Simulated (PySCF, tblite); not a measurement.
Isomers of C7H9FO. All values are computed: GFN2-xTB (tblite) harmonic vibrations without scaling, gas phase. The method is semi-empirical: single wavenumbers can be off by several per cent or more. One conformer each.

Electronic energies: PBE0-D3(BJ)/def2-SVP at its own geometries (PySCF, gas phase).

| SMILES | electronic energy, lowest = 0 (kJ/mol) |
| --- | --- |
| O=C1C[C@@H]2C[C@H](F)[C@H]1C2 | 0.0 |
| CC#C[C@]1(F)CCOC1 | 224.4 |
| C=C[C@H]1CCC(F)=CO1 | 158.6 |

**Question.** How do GFN2-xTB zero-point energies change the relative energies?

**Answer.** 
```tsv
SMILES	ZPE (kJ/mol)	of it from modes above 1550 cm⁻¹	electronic (kJ/mol)	with ZPE, lowest = 0 (kJ/mol)	lowest mode (cm⁻¹)	rings
O=C1C[C@@H]2C[C@H](F)[C@H]1C2	385.7	172.4	0.0	0.0	95	2
C=C[C@H]1CCC(F)=CO1	376.0	183.8	158.6	148.9	47	1
CC#C[C@]1(F)CCOC1	372.6	175.0	224.4	211.3	22	1
```

The zero-point energies span 13.1 kJ/mol, from `CC#C[C@]1(F)CCOC1` to `O=C1C[C@@H]2C[C@H](F)[C@H]1C2`. The order is unchanged.

**Question.** And how do the electronic energies of GFN2-xTB itself compare?

**Answer.** `O=C1C[C@@H]2C[C@H](F)[C@H]1C2` 0.0; `C=C[C@H]1CCC(F)=CO1` 148.3; `CC#C[C@]1(F)CCOC1` 184.4 kJ/mol, lowest = 0. Against the energies above, taken from the same isomer `O=C1C[C@@H]2C[C@H](F)[C@H]1C2`, the largest difference is 40.0 kJ/mol. The two levels were optimised apart and needn't hold the same conformer.

Cost: 3 of the runs behind this (PBE0-D3(BJ)/def2-SVP geometry optimisation; inputs of 18 atoms) took 51 s to 4.9 min of wall time each, on one thread (processor not recorded).
